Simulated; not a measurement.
Reactions of C3H6AlNO (`[CH3][Al]([CH3])[N]=C=O`).

Computed with an electronic-structure code on PBE0-D4/def2-TZVP structures; ΔE is electronic, products minus reactants. CBS: MP2 limit from def2 TZ/QZ plus the TZ coupled-cluster correction, frozen cores. This one scheme is used for every species. Functionals use def2-TZVPP. B3LYP here is the variant with VWN-RPA as its local correlation; programs differ in this. Triplets are unrestricted, without spin–orbit coupling. For Ge outer-core shells are correlated without core-valence functions, which leaves a few kJ/mol of doubt a bond. Scalar relativity is left out up to krypton. Each species was taken in one conformer, which may not be the lowest. Close contacts that the SMILES don't draw, and that count in the energies: Cl···Al 2.55 Å in `[CH3][Al]([CH3])[O]BCl`.

```json
{"reaction": "`[CH3][Al]([CH3])[N]=C=O` + `[GeH2]` → `[CH3][GeH]` + `[CH3][AlH][N]=C=O`", "MP2/CBS(def2) (kJ/mol)": "9", "PBE0-D4 (kJ/mol)": "15", "B3LYP-D4 (kJ/mol)": "14", "r2SCAN-D4 (kJ/mol)": "15", "CCSD(T)/CBS(def2) (kJ/mol)": "11"}
{"reaction": "`[CH3][Al]([CH3])[N]=C=O` → `[CH3][AlH][N]=C=O` + `[CH2]` (triplet)", "MP2/CBS(def2) (kJ/mol)": "498", "PBE0-D4 (kJ/mol)": "481", "B3LYP-D4 (kJ/mol)": "475", "r2SCAN-D4 (kJ/mol)": "463", "CCSD(T)/CBS(def2) (kJ/mol)": "483"}
{"reaction": "`[CH3][Al]([CH3])[N]=C=O` + HCl → `[CH3][Al]([CH3])[Cl]` + `N=C=O`", "MP2/CBS(def2) (kJ/mol)": "-20", "PBE0-D4 (kJ/mol)": "-23", "B3LYP-D4 (kJ/mol)": "-19", "r2SCAN-D4 (kJ/mol)": "-24", "CCSD(T)/CBS(def2) (kJ/mol)": "-19"}
{"reaction": "`[CH3][Al]([CH3])[N]=C=O` + `OBCl` → `[CH3][Al]([CH3])[O]BCl` + `N=C=O`", "MP2/CBS(def2) (kJ/mol)": "-7", "PBE0-D4 (kJ/mol)": "-6", "B3LYP-D4 (kJ/mol)": "-3", "r2SCAN-D4 (kJ/mol)": "-11", "CCSD(T)/CBS(def2) (kJ/mol)": "-8"}
{"reaction": "`[CH3][Al]([CH3])[N]=C=O` + H₂ → `[CH3][AlH][N]=C=O` + CH₄", "MP2/CBS(def2) (kJ/mol)": "-15", "PBE0-D4 (kJ/mol)": "-21", "B3LYP-D4 (kJ/mol)": "-23", "r2SCAN-D4 (kJ/mol)": "-18", "CCSD(T)/CBS(def2) (kJ/mol)": "-20"}
{"reaction": "`[CH3][Al]([CH3])[N]=C=O` + `OB(O)S` → `[CH3][Al]([CH3])[S]B(O)O` + `N=C=O`", "MP2/CBS(def2) (kJ/mol)": "34", "PBE0-D4 (kJ/mol)": "29", "B3LYP-D4 (kJ/mol)": "39", "r2SCAN-D4 (kJ/mol)": "31", "CCSD(T)/CBS(def2) (kJ/mol)": "35"}
```

Largest T1 diagnostic: 0.018, for `N=C=O`.

Wall times of runs on species here (2 to 15 atoms): PBE0-D4/def2-TZVPP single point (14 runs), 0.05 to 5 s each on 2 to 4 threads, plus one NVIDIA H100 GPU for 2 of the runs; r2SCAN-D4/def2-TZVPP single point (14 runs), 0.2 to 7.5 s each on 2 to 4 threads, plus one NVIDIA H100 GPU for 2 of the runs; CCSD(T)/def2-TZVPP single point (14 runs), 0.1 s to 3.3 min each on 2 to 4 threads, plus one NVIDIA H100 GPU for 2 of the runs; PBE0-D4/def2-TZVP vibrational analysis (12 runs), 0.15 s to 3.2 min each on 2 to 4 threads. The processor was AMD EPYC 7R13 (where recorded). Some hosts and some GPUs were shared, and the program was a development build.
